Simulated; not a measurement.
A set of 12 reactions (group exchange), with CCSD(T)/CBS values in kJ/mol:

```tsv
reaction	ΔE
`F/C=[CH]/[AlH2]` + `O[SiH2]C(F)F` → `O[SiH2][AlH2]` + `F/C=C/C(F)F`	32.9
`C[O][Sn][O]C` + CH₄ → `C[O][Sn][CH3]` + CH₃OH	103.4
`O=CB(F)[SiH3]` + `CC#N` → `CB(F)[SiH3]` + `N#CC=O`	0.5
`CNB(N)O` + `CC1C=N1` → `CC1(C)C=N1` + `NB(N)O`	-52.3
`[OH][Ga]([OH])[SH]` + `CCC` → `C[CH](C)[Ga]([OH])[SH]` + H₂O	66.5
`C[Se][SiH2]S` + `OB[SiH3]` → `CB(O)[SiH3]` + `S[SiH2][SeH]`	-50.8
`C[SiH2][GeH2][OH]` + `[CH2]1[AlH][SiH2]1` → `C[SiH2][Al]1[CH2][SiH2]1` + `[OH][GeH3]`	-0.1
`COB(Cl)OC` + `C=C[SiH3]` → `C=C(C)[SiH3]` + `COB(O)Cl`	-61.3
`C[CH]([AlH2])OC=O` + `[SiH3][SiH3]` → `[AlH2][SiH2][SiH3]` + `CCOC=O`	-34.3
`C[SiH2]C#N` + `[GaH3]` → `N#C[SiH2][GaH2]` + CH₄	-22.3
`C[SiH2]BO` + `[F][SnH3]` → `O[BH][SnH2][F]` + `C[SiH3]`	-37.3
`N=COC[SeH]` + `[CH3][Al]([OH])[F]` → `[OH][Al]([F])[CH2][SeH]` + `COC=N`	-19.5
```

Program: an electronic-structure code. Geometries: PBE0-D4/def2-TZVP. ΔE: electronic, gas phase. CBS: MP2 limit from def2 TZ/QZ plus the TZ coupled-cluster correction, frozen cores. This one scheme is used for every species. Double bonds are as drawn, so ΔE can hold a change between cis and trans. Functionals use def2-TZVPP. B3LYP here is the variant with VWN-RPA as its local correlation; programs differ in this. Elements past krypton have def2 core potentials. For Ga, Ge, Se, Sn outer-core shells are correlated without core-valence functions, which leaves a few kJ/mol of doubt a bond. Scalar relativity is left out up to krypton. Each species was taken in one conformer, which may not be the lowest. Close contacts that the SMILES don't draw, and that count in the energies: O···Al 2.06 Å in `C[CH]([AlH2])OC=O`; Se···Al 2.74 Å in `[OH][Al]([F])[CH2][SeH]`.

Task: Give the mean, mean absolute and largest difference (level minus CCSD(T)/CBS, kJ/mol) for: r2SCAN-D4, PBE0-D4, B3LYP-D4, ωB97X-V, B2PLYP, r2SCAN, MP2/def2-TZVPP, SCS-MP2/def2-TZVPP, CCSD/def2-TZVPP, CCSD(T)/def2-TZVPP, MP2/def2-QZVPP, SCS-MP2/def2-QZVPP, MP2/CBS(def2), CCSD/CBS(def2). (Best estimate.)

Result: The calculation gave: 
```tsv
level	mean	mean absolute	largest
r2SCAN-D4	-0.2	3.3	11.3
PBE0-D4	-3.0	5.0	-12.2
B3LYP-D4	2.6	3.5	7.6
ωB97X-V	2.9	3.6	12.8
B2PLYP	3.2	3.9	17.8
r2SCAN	-0.2	3.5	13.9
MP2/def2-TZVPP	0.9	3.6	6.5
SCS-MP2/def2-TZVPP	3.2	3.7	13.8
CCSD/def2-TZVPP	1.1	3.6	12.0
CCSD(T)/def2-TZVPP	0.5	2.6	8.4
MP2/def2-QZVPP	0.8	4.0	8.7
SCS-MP2/def2-QZVPP	3.1	3.4	10.0
MP2/CBS(def2)	0.4	4.5	9.6
CCSD/CBS(def2)	0.6	1.6	3.7
```

The largest T1 diagnostic in the set is 0.017, for `C[O][Sn][O]C` (customary mark 0.02).

CCSD(T)/CBS is a level of theory with its own doubt, and the functionals carry their triple-zeta basis error, so these figures describe this set and don't rank the functionals.

Wall-clock times of runs on species here (3 to 15 atoms): PBE0-D4/def2-TZVPP single point (47 runs), 0.2 to 11 s each on 2 to 4 threads, plus one NVIDIA H100 GPU for one of the runs; wB97X-V/def2-TZVPP single point (47 runs), 0.5 to 20 s each on 2 to 4 threads, plus one NVIDIA H100 GPU for one of the runs; PBE0-D4/def2-TZVP relaxation (47 runs), 0.8 s to 7.2 min each on 2 to 4 threads, plus one NVIDIA H100 GPU for 3 of the runs; PBE0-D4/def2-TZVP vibrational analysis (36 runs), 0.8 s to 5.6 min each on 2 to 4 threads, plus one NVIDIA H100 GPU for one of the runs. They ran on various AMD EPYC, Arm Neoverse and Intel Xeon processors (where recorded). Some hosts and some GPUs were shared, so the times are rough. The program was a development build.
